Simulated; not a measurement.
Pm, configuration [Kr] 4d10 4f5 5s1 5p6 6s2 5f1 (not the ground configuration). All-electron calculation, Dirac Kohn-Sham, revPBE, spin-unpolarised, spherical densities, finite nucleus; open shells are shared between the two j in proportion to 2j + 1; Fermi nuclear charge, rms radius 4.962 fm. Program: a radial shooting solver on a logarithmic mesh with Libxc functionals.

Normalised radial functions P(r) = r R(r) (large component), r in bohr:

```
   r/bohr * 4f5/2, o 4f7/2 (the largest magnitude, 0.98, reaches the edge; | marks zero, & curves that meet)
 0.004738 &
 0.008033 &
  0.01351 &
  0.02291 &
  0.03884 &
  0.06534 |&
   0.1108 |   &
   0.1878 |              &
   0.3159 |                                  o*
   0.5357 |                                                     o*
   0.9083 |                                                 &
    1.528 |                            *o
     2.59 |         *o
    4.392 | &
    7.387 &
    12.53 &
    21.24 &
    35.72 &
```

4f5/2: eigenvalue -11.987 eV, 0 radial nodes, <r> = 0.988 bohr, 90 % of the charge inside 1.71 bohr. 4f7/2: eigenvalue -11.496 eV, 0 radial nodes, <r> = 1.00 bohr, 90 % of the charge inside 1.74 bohr.

The calculation behind this took 0.23 s on one thread (processor not recorded).
